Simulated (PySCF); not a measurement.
O4W (SMILES [O]=[W-2](=[O])(=[O])=[O]), charge -2, singlet, at a GFN2-xTB geometry (such geometries of metal compounds can be far from the true shape) (core potentials on W) (in this run its highest filled SCF level lies above zero, so its values depend strongly on the basis, on diffuse functions most of all). Base run: DF-R2SCAN/def2-TZVP in PySCF.

The PySCF input:
```python
from pyscf import gto, scf, dft

mol = gto.Mole()
mol.atom = '''
    W     0.00000000   -0.00000000   -0.00000000
    O     1.22151270    0.75059407   -1.05310996
    O     0.81207991   -0.92511978    1.28421374
    O    -1.02182507   -1.09275821   -0.96243355
    O    -1.01176754    1.26728392    0.73132977
'''
mol.basis = 'def2-tzvp'
mol.ecp = {'W': 'def2-tzvp'}
mol.charge = -2
mol.verbose = 4
mol.build()

mf = dft.RKS(mol)
mf.xc = 'r2scan'
mf = mf.density_fit(auxbasis='def2-universal-jkfit')
mf.kernel()
```

The base run was repeated with changes; each row names its change, and settings that it needs were set with it.

| change | ΔE vs base (kcal/mol) | <S^2> | SCF cycles | outcome |
|---|---|---|---|---|
| base | 0.000 | 0.000 | 13 | converged |
| charge = -1; multiplicity = 4 | 100.6 | 3.778 | 36 | converged |
| charge = -1; multiplicity = 2 | … | … | 36 | converged |
| charge = -2; multiplicity = 3; reference = restricted open-shell | - | - | 50 | not converged |
| charge = 0; multiplicity = 1 | - | - | 50 | not converged |
| charge = -2; multiplicity = 3 | - | - | 38 | not converged |
| charge = -2; multiplicity = 5 | 239.5 | 6.023 | 38 | converged |
| reference = unrestricted | 0.000 | 0.000 | 13 | converged |
| charge = -3; multiplicity = 2 | 246.5 | 0.754 | 13 | converged |

Task: Complete the blanks.

Result: 
- charge = -1; multiplicity = 2, ΔE vs base (kcal/mol): -23.84
- charge = -1; multiplicity = 2, <S^2>: 0.767

Open shells are given as the SCF converged; they aren't shown to be the lowest states, and a large step between rows can be another state.

All states are at the same geometry, so the differences are vertical. Another spin state of an ion may lie lower. Anions depend strongly on diffuse functions, and one that lies above the neutral species isn't bound at this level. A row whose <S^2> is well above S(S+1) is a mixture of spin states.
